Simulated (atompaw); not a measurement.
## PBEsol PAW (atompaw) dataset for polonium (Po), scalar-relativistic all-electron reference.

* Element: polonium
* Generator: atompaw 4.2.0.5
* Type: PAW
* Functional: PBEsol
* Relativity: scalar-relativistic
* Frozen core: [Xe] 4f14
* Valence charge: 16
* Reference configuration: 5d10 6s2 6p2 (charge +2)
* Partial waves: 6s (bound): rc 1.95 bohr; 6s channel at -0.05 Ry: rc 1.80 bohr; 6p (bound): rc 1.95 bohr; 6p channel at 3.8 Ry: rc 1.95 bohr; 5d (bound): rc 1.25 bohr; 5d channel at 0.8 Ry: rc 1.95 bohr
* Local potential: bessel scheme, radius 1.80 bohr
* Core correction: smooth core density matched at 1.85 bohr
* Augmentation charge: sinc compensation charge, radius 1.65 bohr; PAW radius 1.95 bohr; waves and projectors: custom polynom vanderbiltortho

All-electron outer shells of the reference configuration (PBEsol, scalar-relativistic, ld1.x):

```tsv
shell	level (eV)	outermost node (bohr)	outermost maximum (bohr)
5p	-124.53	0.47	0.83
5d	-51.48	0.50	0.99
6s	-34.07	0.95	1.77
6p	-21.22	1.10	2.16
```

Results:

| Property | Result |
| --- | --- |
| Cutoffs needed | 90 Ry and 110 Ry (the cutoffs (Ry, on a coarse ladder) from which the occupation-weighted sum of valence levels, in a spherical-Bessel basis at the reference potential, stays within 10 and 1 mRy of its value at 400 Ry) |
| Ghost test | no extra level below or beside the all-electron valence levels (s, p, d, f tested) (spherical-Bessel basis up to 400 Ry, 20 bohr box) |
| Lowest eigenvalue of the overlap operator | 0.27 (p channel) |
| Overlap eigenvalues printed by atompaw (projector basis) | 0.015, 0.178, 0.648, 44.6, 225, 3.3e+08 |
| Share of each valence orbital outside the PAW sphere | 6s 47 %, 6p 73 %, 5d 5 % |

Generation and tests took about 16 s on one core of a shared server CPU.
